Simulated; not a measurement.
Reactions of CH7ClGeSi (`C[SiH](Cl)[GeH3]`).

Computed with an electronic-structure code on PBE0-D4/def2-TZVP structures; ΔE is electronic, products minus reactants. CCSD(T)/CBS is the MP2 limit (def2-TZVPP, def2-QZVPP) plus CCSD(T) − MP2 in def2-TZVPP, frozen cores. This one scheme is used for every species. Double bonds are as drawn, so ΔE can hold a change between cis and trans. DFT in def2-TZVPP. B3LYP here is the variant with VWN-RPA as its local correlation; programs differ in this. For Br, Ge outer-core shells are correlated without core-valence functions, which leaves a few kJ/mol of doubt a bond. Scalar relativity is left out up to krypton. One conformer a species, not always the lowest.

```csv
reaction,B3LYP-D4 (eV)
`C[SiH](Cl)[GeH3]` + `O[Si](F)(Cl)Cl` → `F[Si](Cl)(Cl)[O][GeH3]` + `C[SiH2]Cl`,-0.33
`C[SiH](Cl)[GeH3]` + CH₃OH → `CO[SiH](C)[GeH3]` + HCl,0.06
`C[SiH](Cl)[GeH3]` + `CC(=O)O` → `CC(=O)[O][GeH3]` + `C[SiH2]Cl`,-0.17
`C[SiH](Cl)[GeH3]` + `C=C(O)F` → `O/C(F)=[CH]\[GeH3]` + `C[SiH2]Cl`,0.24
`C[SiH](Cl)[GeH3]` + `S[SiH2][GeH3]` → `CS[SiH2][GeH3]` + `Cl[SiH2][GeH3]`,0.61
`C[SiH](Cl)[GeH3]` + HBr → `C[SiH](Cl)Br` + GeH₄,-0.87
`C[SiH](Cl)[GeH3]` + `CC=N` → `C/C=[N]\[GeH3]` + `C[SiH2]Cl`,0.25
`C[SiH](Cl)[GeH3]` + `O[SiH2]S` → `O[SiH2][S][GeH3]` + `C[SiH2]Cl`,-0.32
`C[SiH](Cl)[GeH3]` + `[CH2]1[NH][GeH2]1` → `C[N]1[CH2][GeH2]1` + `Cl[SiH2][GeH3]`,0.76
`C[SiH](Cl)[GeH3]` + `[NH2][AlH2]` → `C[SiH](Cl)[NH][AlH2]` + GeH₄,-0.60
```

Question: Give the CCSD(T)/CBS values in the same order. (An estimate is asked.)

Answer: The calculation gave: -0.31, 0.09, -0.18, 0.19, 0.64, -0.90, 0.24, -0.34, 0.79, -0.61 eV.

Largest T1 diagnostic: 0.015, for `CC(=O)O`.

Wall-clock times of runs on species here (2 to 15 atoms): PBE0-D4/def2-TZVPP single point (25 runs), 0.2 to 8.5 s each on 2 to 8 threads, plus one NVIDIA H100 GPU for one of the runs; PBE0-D4/def2-TZVP vibrational analysis (21 runs), 1.5 s to 4.5 min each on 2 to 8 threads, plus one NVIDIA H100 GPU for one of the runs. They ran on various AMD EPYC, Arm Neoverse and Intel Xeon processors (where recorded). Some hosts and some GPUs were shared with other jobs. The program was a development build.
